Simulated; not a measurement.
Values are calculated unless marked as measured or tabulated.
Rn, 86 electrons, occupied as [Rn] (the NIST ground configuration).

Level of theory: Dirac Kohn-Sham, relativistic LDA (MacDonald-Vosko exchange, VWN5 correlation), spin-unpolarised, spherical densities, finite nucleus; Fermi nuclear charge, rms radius 5.6915 fm (a radial shooting solver on a logarithmic mesh with Libxc functionals).

Energy parts (eV):
total: -640749.81
kinetic: 755645.58
electron-nucleus: -1631002.39
Hartree: 244365.32
exchange-correlation: -9758.32

Orbitals (lengths in bohr, moments of r in powers of bohr; r(90%) holds 90 % of the orbital's charge):
orbital  occ.  eigenvalue (eV)   <1/r>      <r>  r(90%)  small-component weight
1s1/2       2        -97615.62   108.6  0.01512  0.0278                1.08e-01
2s1/2       2        -17779.18   27.10  0.06281  0.0989                2.52e-02
2p1/2       2        -17125.75   27.06  0.05125  0.0861                2.53e-02
2p3/2       4        -14415.69   21.02  0.06063  0.0985                2.20e-02
3s1/2       2        -4362.518   9.925   0.1632   0.241                8.55e-03
3p1/2       2        -4062.248   9.842   0.1538   0.232                8.51e-03
3p3/2       4        -3448.582   8.251   0.1708   0.256                7.53e-03
3d3/2       4        -2955.607   8.161   0.1477   0.230                7.43e-03
3d5/2       6        -2826.289   7.817   0.1529   0.236                7.18e-03
4s1/2       2        -1038.964   4.240   0.3578   0.513                3.02e-03
4p1/2       2        -905.8919   4.134   0.3573   0.519                2.92e-03
4p3/2       4        -751.2877   3.581   0.3926   0.568                2.54e-03
4d3/2       4        -534.2168   3.396   0.3930   0.584                2.34e-03
4d5/2       6        -505.2411   3.275   0.4040   0.600                2.24e-03
4f5/2       6        -220.5013   2.974   0.4044   0.635                1.90e-03
4f7/2       8        -213.4665   2.929   0.4102   0.644                1.86e-03
5s1/2       2        -199.7765   1.820   0.7712    1.09                8.85e-04
5p1/2       2        -151.2503   1.705   0.8125    1.16                7.96e-04
5p3/2       4        -118.6541   1.501   0.8970    1.29                6.71e-04
5d3/2       4         -48.8245   1.249    1.059    1.57                4.83e-04
5d5/2       6         -44.3997   1.203    1.094    1.62                4.55e-04
6s1/2       2         -21.8715  0.6996    1.868    2.70                1.69e-04
6p1/2       2         -10.5451  0.5808    2.232    3.31                1.16e-04
6p3/2       4          -6.9599  0.4932    2.596    3.89                8.49e-05
7s1/2       0          -0.7656  0.1989    6.347    9.72                1.30e-05

The highest occupied level is 6p3/2 at -6.960 eV. The electron density at the nucleus is 3.698e+06 e/bohr^3. Summed over all electrons, <r^2> = 76.48 bohr^2, which gives a Langevin (diamagnetic) susceptibility term of -60.6 x 10^-6 cm^3/mol.

The calculation behind this took 0.17 s (wall time) on one thread of Arm Neoverse V2. The host was shared, so the time is rough.
